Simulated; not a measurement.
Reactions of Cl4H2Si2 (`Cl[SiH](Cl)[SiH](Cl)Cl`).

Isolated molecules relaxed with PBE0-D4/def2-TZVP; ΔE leaves out vibrations. CCSD(T)/CBS adds triple-zeta CCSD(T) − MP2 to the extrapolated MP2 energy (def2 sets, frozen cores). This one scheme is used for every species, atoms too. For atomizations the MP2-based limit and the directly extrapolated one differ by several kJ/mol either way, and by 10 to 25 for some Ge, Se and Sn compounds, so smaller differences from it don't rank the levels. DFT in def2-TZVPP. B3LYP here is the variant with VWN-RPA as its local correlation; programs differ in this. Open shells (•) are unrestricted, without spin–orbit coupling. Spin–orbit coupling would lower the free atoms: a little for Cl, Si. Each species was taken in one conformer, which may not be the lowest.

```json
{"reaction": "`Cl[SiH](Cl)[SiH](Cl)Cl` + `C=C[SiH2]N` → `C=C[SiH2]N[SiH](Cl)Cl` + `Cl[SiH2]Cl`", "CCSD(T)/CBS(def2) (eV)": "-0.92"}
{"reaction": "`Cl[SiH](Cl)[SiH](Cl)Cl` → `Cl[Si]Cl` + `Cl[SiH2]Cl`", "CCSD(T)/CBS(def2) (eV)": "1.45"}
{"reaction": "`Cl[SiH](Cl)[SiH](Cl)Cl` + `O[SiH2]O` → `O[SiH2]O[SiH](Cl)Cl` + `Cl[SiH2]Cl`", "CCSD(T)/CBS(def2) (eV)": "-1.40"}
{"reaction": "`Cl[SiH](Cl)[SiH](Cl)Cl` → 2 `Cl[SiH]Cl`•", "CCSD(T)/CBS(def2) (eV)": "3.43"}
{"reaction": "`Cl[SiH](Cl)[SiH](Cl)Cl` + CH₃OH → `CO[SiH](Cl)Cl` + `Cl[SiH2]Cl`", "CCSD(T)/CBS(def2) (eV)": "-1.28"}
{"reaction": "`Cl[SiH](Cl)[SiH](Cl)Cl` + CH₃SH → `CS[SiH](Cl)Cl` + `Cl[SiH2]Cl`", "CCSD(T)/CBS(def2) (eV)": "-0.76"}
{"reaction": "`Cl[SiH](Cl)[SiH](Cl)Cl` + H₂ → `Cl[SiH2]Cl` + `Cl[SiH2]Cl`", "CCSD(T)/CBS(def2) (eV)": "-0.25"}
{"reaction": "`Cl[SiH](Cl)[SiH](Cl)Cl` + `N[SiH3]` → `[SiH3]N[SiH](Cl)Cl` + `Cl[SiH2]Cl`", "CCSD(T)/CBS(def2) (eV)": "?"}
{"reaction": "`Cl[SiH](Cl)[SiH](Cl)Cl` + H₂O → `O[SiH](Cl)[SiH](Cl)Cl` + HCl", "CCSD(T)/CBS(def2) (eV)": "?"}
{"reaction": "`Cl[SiH](Cl)[SiH](Cl)Cl` → 4 Cl• + 2 H• + 2 Si•", "CCSD(T)/CBS(def2) (eV)": "?"}
```

Task: Fill in the missing values. (Best estimate.)

Result: The calculation gave: `Cl[SiH](Cl)[SiH](Cl)Cl` + `N[SiH3]` → `[SiH3]N[SiH](Cl)Cl` + `Cl[SiH2]Cl`: -0.89 eV; `Cl[SiH](Cl)[SiH](Cl)Cl` + H₂O → `O[SiH](Cl)[SiH](Cl)Cl` + HCl: -0.01 eV; `Cl[SiH](Cl)[SiH](Cl)Cl` → 4 Cl• + 2 H• + 2 Si•: +25.92 eV.

Largest T1 diagnostic: 0.013, for `Cl[Si]Cl`.

Wall times of runs on species here (2 to 14 atoms): PBE0-D4/def2-TZVPP single point (18 runs), 0.05 to 9.5 s each on 2 to 4 threads, plus one NVIDIA H100 GPU for 3 of the runs; CCSD(T)/def2-TZVPP single point (18 runs), 0.1 s to 5 min each on 2 to 4 threads, plus one NVIDIA H100 GPU for 4 of the runs; PBE0-D4/def2-TZVP relaxation (18 runs), 0.15 s to 1.7 min each on 2 to 4 threads, plus one NVIDIA H100 GPU for 3 of the runs; PBE0-D4/def2-TZVP vibrational analysis (14 runs), 0.15 s to 8.4 min each on 2 to 4 threads. They ran on various AMD EPYC, Arm Neoverse and Intel Xeon processors (where recorded). Some hosts and some GPUs were shared, and the program was a development build.
